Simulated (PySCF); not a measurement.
Geometry:
```
atom   x (Å)   y (Å)   z (Å)
 Ru1  -0.015   0.025  -0.628
  C2  -1.184  -0.161   1.262
  C3  -0.446   1.063   1.313
  C4   0.941   0.757   1.254
  C5   1.071  -0.675   1.199
  C6  -0.233  -1.233   1.215
  H7  -2.267  -0.262   1.322
  H8  -0.875   2.063   1.376
  H9   1.759   1.476   1.295
 H10   2.006  -1.235   1.180
 H11  -0.472  -2.297   1.194
 C12   1.548   0.110  -1.732
 O13   2.500   0.166  -2.342
 C14  -0.866   1.415  -1.625
 O15  -1.381   2.263  -2.170
 C16  -0.813  -1.324  -1.725
 O17  -1.300  -2.152  -2.326
```

Total charge +1.

Geometry: PBE0-D3(BJ)/def2-SVP; GIAO absolute shieldings from PySCF, gas phase, scalar relativity only through the core potential, averaged over equivalent atoms.

At wB97X-D/pcSseg-1 (def2-TZVP on Ru) (252 basis functions, 3.3 min wall time on 1 thread of an AMD EPYC, shared host):
| atoms | σ (ppm) |
| --- | --- |
| C12/C14/C16 | -30.3 |
| C2/C3/C4/C5/C6 | 89.3 |
| H7/H8/H9/H10/H11 | 25.66 |
| O13/O15/O17 | -114.0 |

Q: What do these become at PBE0/pcSseg-1 (def2-TZVP on Ru)?

A: 
| atoms | σ at PBE0/pcSseg-1 (def2-TZVP on Ru) | change |
| --- | --- | --- |
| C12/C14/C16 | -28.1 | +2.2 |
| C2/C3/C4/C5/C6 | 88.8 | -0.5 |
| H7/H8/H9/H10/H11 | 25.50 | -0.16 |
| O13/O15/O17 | -110.8 | +3.2 |

The largest change is at O13/O15/O17 (oxygen bonded to C). Cost: 252 basis functions, 3.1 min wall time on 1 thread of an AMD EPYC, shared host.

Ru is described by an effective core potential, so it has no shielding of its own here; spin–orbit effects on the atoms bonded to it, which can be large, are absent, and the values of these neighbours are rough. The averaged C atoms aren't alike in the static structure (σ from 79 to 100 ppm); the average presumes fast exchange among these sites.
